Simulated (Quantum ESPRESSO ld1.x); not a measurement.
The numbers below are computed, except where a source is named.
Problem. All-electron atom: No II in [Rn] 5f13 7s1 7p1 (not the ground configuration). Level of theory: Dirac Kohn-Sham, PBE, spin-unpolarised, spherical densities, point nucleus; open shells fill j = l - 1/2 first (ld1.x of Quantum ESPRESSO 7.5). Some entries of the table are withheld. Estimate them.

| orbital | occ. | eigenvalue (hartree) | <1/r> (bohr^-1) | <r^2> (bohr^2) |
|---|---|---|---|---|
| 1s1/2 | 2 | -5512.92 | 151.4 | 0.0001916 |
| 2s1/2 | 2 | -1072.76 | 39.22 | 0.002774 |
| 2p1/2 | 2 | -1036.88 | 38.99 | 0.001864 |
| 2p3/2 | 4 | -798.019 | 25.71 | 0.003020 |
| 3s1/2 | 2 | -279.587 | 14.02 | 0.01808 |
| 3p1/2 | 2 | -263.456 | (1) | 0.01608 |
| 3p3/2 | 4 | -206.934 | (2) | 0.02210 |
| 3d3/2 | 4 | (3) | 10.24 | 0.01636 |
| 3d5/2 | 6 | (4) | 9.621 | 0.01792 |
| 4s1/2 | 2 | -75.6067 | 5.998 | 0.08222 |
| 4p1/2 | 2 | -68.1594 | 5.870 | 0.08105 |
| 4p3/2 | 4 | -52.6781 | 4.662 | 0.1064 |
| 4d3/2 | 4 | -41.3034 | 4.491 | 0.1031 |
| 4d5/2 | 6 | -38.5959 | 4.271 | 0.1107 |
| 4f5/2 | 6 | -23.6075 | 4.038 | 0.09902 |
| 4f7/2 | 8 | -22.8465 | 3.956 | 0.1025 |
| 5s1/2 | 2 | -17.8781 | 2.729 | 0.3328 |
| 5p1/2 | 2 | -14.7838 | 2.610 | 0.3537 |
| 5p3/2 | 4 | -10.7057 | 2.144 | 0.4650 |
| 5d3/2 | 4 | -6.27308 | 1.926 | 0.5563 |
| 5d5/2 | 6 | -5.67524 | 1.836 | 0.6014 |
| 6s1/2 | 2 | -2.84605 | 1.136 | 1.597 |
| 6p1/2 | 2 | -1.91077 | 1.010 | 1.976 |
| 6p3/2 | 4 | -1.26783 | 0.8076 | 2.884 |
| 5f5/2 | 6 | (5) | 1.333 | 1.215 |
| 5f7/2 | 7 | (6) | 1.291 | 1.308 |
| 7s1/2 | 1 | -0.44146 | 0.3944 | 11.40 |
| 7p1/2 | 1 | -0.28272 | 0.3172 | 17.29 |
| 7p3/2 | 0 | -0.22529 | 0.2678 | 23.89 |

Solution. 
(1) 3p1/2 <1/r> (bohr^-1): 13.87
(2) 3p3/2 <1/r> (bohr^-1): 10.34
(3) 3d3/2 eigenvalue (hartree): -182.825
(4) 3d5/2 eigenvalue (hartree): -172.170
(5) 5f5/2 eigenvalue (hartree): -0.78264
(6) 5f7/2 eigenvalue (hartree): -0.69265

Time and hardware: the run behind this needed 1.8 s of wall time on one thread (processor not recorded).
